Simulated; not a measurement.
B+, 4 electrons, occupied as [He] 2s1.75 3s0.25 (fractional occupations, a model configuration).

Calculated with a radial shooting solver on a logarithmic mesh with Libxc functionals: scalar-relativistic Kohn-Sham, OLYP, spin-polarised, spherical densities, finite nucleus; open shells are filled with parallel spins first; Fermi nuclear charge, rms radius 2.406 fm.

Energy parts (eV):
total: -658.895
kinetic: 657.365
electron-nucleus: -1473.468
Hartree: 253.564
exchange-correlation: -96.356

Orbitals (lengths in bohr, moments of r in powers of bohr; <r^-3> diverges for s and p1/2; r(90%) holds 90 % of the orbital's charge):
| orbital | occ. | eigenvalue (eV) | r(90%) | <r^-3> |
|---|---|---|---|---|
| 1s up | 1 | -196.5999 | 0.588 | - |
| 1s down | 1 | -196.4972 | 0.589 | - |
| 2s up | 1 | -21.2359 | 2.70 | - |
| 2s down | 0.75 | -20.5639 | 2.76 | - |
| 3s up | 0.25 | -5.2787 | 7.85 | - |

The highest occupied level is 3s up at -5.279 eV. The spin density at the nucleus is 0.6625 e/bohr^3 (1s 0.0576, 2s 0.5343, 3s 0.0705). Summed over all electrons, <r^2> = 14.65 bohr^2, which gives a Langevin (diamagnetic) susceptibility term of -11.6 x 10^-6 cm^3/mol. The electron density at the nucleus is 73.71 e/bohr^3 (large components only).

Timing: the run behind this took 0.08 s of wall time on one thread (processor not recorded).
